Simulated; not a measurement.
Results of a calculation; reference values are marked as such.
All-electron atom: As7+ in [He] 2s2 2p5 3s2 3p6 3d9 (not the ground configuration).

Level of theory: non-relativistic Kohn-Sham, PBE, spin-polarised, spherical densities, point nucleus; open shells are filled with parallel spins first (a radial shooting solver on a logarithmic mesh with Libxc functionals).

Energy parts (eV):
part                       energy
total                  -59104.799
kinetic                 59072.379
electron-nucleus      -137807.709
Hartree                 21713.674
exchange-correlation    -2083.143

Orbitals (lengths in bohr, moments of r in powers of bohr; r(max) is where P^2 peaks; r(90%) holds 90 % of the orbital's charge):
orbital  occ.  eigenvalue (eV)     <r^2>  r(90%)      <r>   r(max)
1s up       1        -11772.32  0.002878  0.0825  0.04636  0.03061
1s down     1        -11767.19  0.002876  0.0825  0.04634  0.03061
2s up       1        -1632.327   0.04924   0.315   0.2046   0.1725
2s down     1        -1623.319   0.04937   0.316   0.2048   0.1726
2p up       3        -1488.862   0.03794   0.287   0.1763   0.1365
2p down     2        -1478.324   0.03809   0.287   0.1766   0.1366
3s up       1        -318.7290    0.3952   0.871   0.5869   0.5184
3s down     1        -316.4386    0.3975   0.873   0.5886   0.5196
3p up       3        -267.2361    0.4051   0.895   0.5893   0.5075
3p down     3        -264.8400    0.4085   0.899   0.5917   0.5092
3d up       5        -175.2237    0.4190   0.953   0.5866   0.4419
3d down     4        -172.7225    0.4267   0.962   0.5918   0.4453

The highest occupied level is 3d down at -172.72 eV. The electron density at the nucleus is 2.478e+04 e/bohr^3. Virial ratio -V/T = 2.00055. The spin density at the nucleus is -1.118 e/bohr^3 (1s -6.559, 2s 4.159, 3s 1.281), a Fermi contact field of -58.6 T. The density falls to 0.001 e/bohr^3 at r = 1.91 bohr. Spin moment in Bohr magnetons: 2. Summed over all electrons, <r^2> = 7.330 bohr^2, which gives a Langevin (diamagnetic) susceptibility term of -5.81 x 10^-6 cm^3/mol.

The calculation behind this took 0.12 s of wall time on one thread (processor not recorded).
